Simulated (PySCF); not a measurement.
# Finite-field polarisability of At (astatine, neutral)

[Xe] 4f14 5d10 6s2 6p5, 2P determinant. Computed with PySCF 2.14 in def2-TZVPPD with the def2 core potential (60 electrons) (7s6p4d2f, 59 functions), with a scalar-relativistic core potential. Frozen: 5s2 5p6 5d10. Energy changes in a uniform field (μhartree):

| axis | F (au) | HF | MP2 | CCSD | CCSD(T) |
| --- | --- | --- | --- | --- | --- |
| x | 0.0024 | -98.355 | -99.567 | -99.459 | -99.669 |
| x | 0.0048 | -393.511 | -398.369 | -397.941 | -398.785 |
| y | 0.0022 | -97.608 | -98.925 | -98.573 | -98.985 |
| y | 0.0044 | -390.588 | -395.872 | -394.466 | -396.120 |

By symmetry the remaining axis equals y.

**Question.** Derive α along x at CCSD(T) from the two fields.

**Answer.** With ΔE = −αF²/2 − γF⁴/24, α = −(16 ΔE(F) − ΔE(2F))/(6F²) = 34.60 bohr³.

**Question.** And the mean polarisability at each level?

**Answer.** The components xx, yy, zz at CCSD(T) are 34.60, 40.90, 40.90, the third axis being equal by symmetry to one of the two computed. Means: HF 38.27, MP2 38.77, CCSD 38.66, CCSD(T) 38.80 bohr³. Reference: 42 ± 4 bohr³ (recommended; Schwerdtfeger and Nagle, table of static dipole polarizabilities (2023 update)).

Spin-orbit coupling, absent here, splits the open shell strongly.
